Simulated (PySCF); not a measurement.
Isomers of C7H9N, from PySCF 2.14.0, PBE0-D3(BJ)/def2-SVP geometry optimisation, gas phase. One conformer each, no zero-point energy, no frequencies.

Question: Which is lowest in electronic energy at this level?
A. `CC(C)=C1C[C@@H]1C#N`: A = 3567, B = 1303, C = 1067 MHz, dipole 4.44 D
B. `[N:1]#[C:2][C@@H:3]1[CH2:4][CH:5]=[CH:6][CH2:7][CH2:8]1` with C2–C3–C4–C5 -170°, C3–C4–C5–C6 14°, C5–C6–C7–C8 14°, C6–C7–C8–C3 -45°: A = 4580, B = 1462, C = 1162 MHz, dipole 4.00 D
C. `[CH2:1]=[CH:2]/[CH:3]=[C:4](\[CH:5]=[CH2:6])[N:7]=[CH2:8]` with C1–C2–C3–C4 179°, C3–C4–C5–C6 -175°, C3–C4–N7–C8 -51°: A = 3101, B = 1355, C = 959.6 MHz, dipole 1.22 D
D. `[CH2:1]=[C:2](/[CH:3]=[CH:4]\[C:5]#[N:6])[CH2:7][CH3:8]` with C1–C2–C3–C4 175°, C1–C2–C7–C8 101°: A = 3050, B = 1610, C = 1153 MHz, dipole 3.87 D
E. `[CH3:1][CH2:2][c:3]1[cH:4][cH:5][n:6][cH:7][cH:8]1` with C1–C2–C3–C4 89°: A = 4757, B = 1467, C = 1231 MHz, dipole 2.70 D

Answer: E. That is `CCc1ccncc1`, 18.7 kcal/mol below the next.

```csv
SMILES,mapped SMILES,E (Eh),relative (kcal/mol),relative (kJ/mol),dipole (D)
CCc1ccncc1,[CH3:1][CH2:2][c:3]1[cH:4][cH:5][n:6][cH:7][cH:8]1,-326.30485,0.0,0.0,2.70
N#C[C@@H]1CC=CCC1,[N:1]#[C:2][C@@H:3]1[CH2:4][CH:5]=[CH:6][CH2:7][CH2:8]1,-326.27504,18.7,78.3,4.00
C=C(/C=C\C#N)CC,[CH2:1]=[C:2](/[CH:3]=[CH:4]\[C:5]#[N:6])[CH2:7][CH3:8],-326.24140,39.8,166.6,3.87
CC(C)=C1C[C@@H]1C#N,[CH3:1][C:2]([CH3:3])=[C:4]1[CH2:5][C@@H:6]1[C:7]#[N:8],-326.22540,49.9,208.6,4.44
C=C/C=C(\C=C)N=C,[CH2:1]=[CH:2]/[CH:3]=[C:4](\[CH:5]=[CH2:6])[N:7]=[CH2:8],-326.20823,60.6,253.7,1.22
```

As drawn, the lowest has an aromatic ring, which the highest lacks; the highest has a C=N bond and a C=C bond outside aromatic rings, which the lowest lacks.

Time and hardware: 5 timed runs behind this (PBE0-D3(BJ)/def2-SVP geometry optimisation; inputs of 17 atoms) took 42 s to 2 min of wall time each (median 60 s), on one thread (processor not recorded).
